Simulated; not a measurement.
Two structures of CH₆GeOS, closed shell, reached by relaxing down either side of one saddle point (PBE0-D4/def2-TZVP). Energies are electronic, without zero-point energy. Basis: def2-TZVPP and def2-QZVPP; cores frozen in the correlated methods. Filled d shells of the heavier atoms are correlated. The def2 sets are not built for correlating such inner shells, so the correlated values are less sure here. Extrapolation: Hartree–Fock as exp(−7.88 √X), correlation as X^−2.97. First:

Ge1  (-0.352, 0.208, 1.170)
O2  (-0.921, -0.166, -0.467)
C3  (-0.055, -0.844, -1.349)
S4  (1.461, 1.487, 1.109)
H5  (0.802, 2.560, 0.640)
H6  (-1.538, 0.924, 1.819)
H7  (0.097, -1.081, 1.880)
H8  (0.211, -1.841, -0.975)
H9  (0.870, -0.283, -1.526)
H10  (-0.575, -0.964, -2.302)
(Å)

Second:

```xyz
10
angstrom
Ge -0.1044 0.4293 1.5976
O -0.4708 0.3985 -0.4921
C 0.0502 -0.6778 -1.2830
S 1.1846 2.0365 1.5619
H 0.0650 1.2035 -0.6292
H -1.5842 0.5104 2.0213
H 0.3629 -1.0445 1.6564
H -0.5356 -1.5619 -1.0418
H 1.1026 -0.8553 -1.0512
H -0.0701 -0.4385 -2.3398
```

(1) Which bonds change from the first to the second?

(2) Give the saddle point's structure and its height above each. (To be estimated.)

No T1 diagnostic of these runs exceeds 0.014.

Answers

(1) CH₆GeOS ([CH3][O][GeH2][SH]) → GeH₂S ([S][GeH2]) + CH₄O ([CH3][OH]) (still joined by a long Ge–O bond); bonds formed: O2–H5; bonds broken: S4–H5; bonds weakened to dative contacts: Ge1–O2.

(2) The calculation gives: 120.7 kJ/mol above the first and 36.7 kJ/mol above the second (CCSD(T) at an estimated basis limit (MP2 extrapolated from triple and quadruple zeta, plus CCSD(T) − MP2 in triple zeta)).
```json
{"atom": "Ge1", "x (Å)": "-0.2023", "y (Å)": "0.3366", "z (Å)": "1.4694"}
{"atom": "O2", "x (Å)": "-0.4497", "y (Å)": "0.3831", "z (Å)": "-0.4371"}
{"atom": "C3", "x (Å)": "0.0342", "y (Å)": "-0.6663", "z (Å)": "-1.2671"}
{"atom": "S4", "x (Å)": "1.0516", "y (Å)": "2.0259", "z (Å)": "1.1210"}
{"atom": "H5", "x (Å)": "0.3304", "y (Å)": "1.3152", "z (Å)": "-0.2338"}
{"atom": "H6", "x (Å)": "-1.6095", "y (Å)": "0.4722", "z (Å)": "2.0719"}
{"atom": "H7", "x (Å)": "0.3891", "y (Å)": "-1.0607", "z (Å)": "1.7431"}
{"atom": "H8", "x (Å)": "-0.5739", "y (Å)": "-1.5601", "z (Å)": "-1.1189"}
{"atom": "H9", "x (Å)": "1.0805", "y (Å)": "-0.8973", "z (Å)": "-1.0415"}
{"atom": "H10", "x (Å)": "-0.0504", "y (Å)": "-0.3484", "z (Å)": "-2.3069"}
```

Labels in which every atom is bracketed show which atoms are joined, not bond orders.

For scale, one of the runs: CCSD(T)/def2-TZVPP, 236 basis functions, launched by `dft run in.yaml --threads 8 --pin off --events-out ev --progress --plain --max-ram 19148MiB`. Time: 19 s of wall clock on 8 CPU threads of an Intel Xeon 6975P-C; the host was shared. Peak host memory: 4.8 GiB.
